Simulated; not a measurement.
Input file:

```yaml
crystal:
  periodic: [false, false, false]
  atoms:
    - { symbol: Ge, position_ang: [0.0, 0.0, 0.0] }
    - { symbol: H, position_ang: [0.0, 0.0, 1.9] }
    - { symbol: O, position_ang: [1.6691, 0.0, -0.5894] }
    - { symbol: H, position_ang: [1.9855, -0.9521, -0.7061] }
    - { symbol: O, position_ang: [-0.8337, 1.4443, -0.5894] }
    - { symbol: H, position_ang: [-1.7915, 1.2136, -0.8118] }
    - { symbol: O, position_ang: [-0.8337, -1.4443, -0.5894] }
    - { symbol: H, position_ang: [-1.2883, -1.91, 0.183] }
    - { symbol: Br, position_ang: [1.416, 2.1354, 0.8514] }
    - { symbol: H, position_ang: [0.5309, 0.8006, 1.9922] }
basis:
  gaussian: { orbitals: def2-SVP }
hamiltonian:
  xc: pbe
relax:
  f_tol: 0.15
  max_steps: 25
  restrain:
    - { distance: [0, 8], at: 3.6, k: 30.0 }
    - { distance: [9, 1], at: 1.86, k: 30.0 }
    - { distance: [0, 1], at: 1.55, k: 30.0 }
    - { distance: [9, 8], at: 1.55, k: 30.0 }
```

Launched with:

```bash
$ dft run input.yaml --threads 4 --pin off --max-ram 5120MiB --backend cpu --events-out ev --progress --plain --runs-dir out
```

Hardware: 4 threads of Arm Neoverse V1 (shared host).

Question: Roughly how long does this run take, and how much memory?

Answer: 30 s, with a peak of 0.2 GiB, for 17 ionic steps.
